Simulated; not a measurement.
The numbers below are computed, except where a source is named.
Spin polarisation of the 5f9 shell in Bk2+. Start: [Rn] 5f(up 4.5, down 4.5); electrons of 5f are moved from spin down to spin up, other shells keep equal spins. Level of theory: scalar-relativistic Kohn-Sham, SCAN, spin-polarised, spherical densities, finite nucleus; meta-GGA in the generalised Kohn-Sham scheme; Fermi nuclear charge, rms radius of each element as measured or else 0.836 A^(1/3) + 0.57 fm (a radial shooting solver on a logarithmic mesh with Libxc functionals). Estimate the energy gained and the exchange splitting at a moment of 5 Bohr magnetons.

Answer. At moment 5 the spin-polarisation energy is -3.585 eV and the 5f exchange splitting 3.002 eV, that is 0.600 eV per Bohr magneton; E = -I m^2/4 would give I = 0.574 eV.

Two timed runs behind this took 0.31 s of wall time each, on one thread (processor not recorded).
